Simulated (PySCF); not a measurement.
## The electron affinity along the 6p block

Calculated with PySCF 2.14 from differences of total energies of unrestricted determinants, without spin-orbit coupling. Values in eV. The last column holds reference values (measured affinities from photodetachment; the arrow runs from anion to atom). Unmarked ones compare directly (S terms, centres of terms, or small fine structure); those marked * lie between the lowest fine-structure levels and include a spin-orbit shift.

```tsv
element	configurations	UHF	MP2 (valence)	SCS-MP2 (valence)	CCSD (valence)	CCSD(T) (valence)	reference
Tl (aug-cc-pVQZ-DK3, spin-free X2C)	[Xe] 4f14 5d10 6s2 6p2 → [Xe] 4f14 5d10 6s2 6p1	-0.013	0.251	0.161	0.284	0.314	0.320 *
Pb (aug-cc-pVQZ-DK3, spin-free X2C)	[Xe] 4f14 5d10 6s2 6p3 → [Xe] 4f14 5d10 6s2 6p2	0.869	1.237	1.098	1.244	1.282	0.357 *
Bi (aug-cc-pVQZ-DK3, spin-free X2C)	[Xe] 4f14 5d10 6s2 6p4 → [Xe] 4f14 5d10 6s2 6p3	-0.174	0.582	0.650	0.673	0.734	0.942 *
Po (aug-cc-pVQZ-DK3, spin-free X2C)	[Xe] 4f14 5d10 6s2 6p5 → [Xe] 4f14 5d10 6s2 6p4	0.922	1.781	1.796	1.794	1.866	n/a
At (aug-cc-pVQZ-DK3, spin-free X2C)	[Rn] → [Xe] 4f14 5d10 6s2 6p5	2.124	3.064	3.020	2.994	3.068	2.416 *
```

For Tl, Pb, Bi, Po a determinant mixes LS terms or the coupling is close to jj, so these rows are model values.

"Valence" correlates the outer s and p shells and, in groups 3 to 12 and the f block, the outer d or f shell, open or full, or the next shell where the ion has no valence electron left; the wider scheme adds the next inner shell.
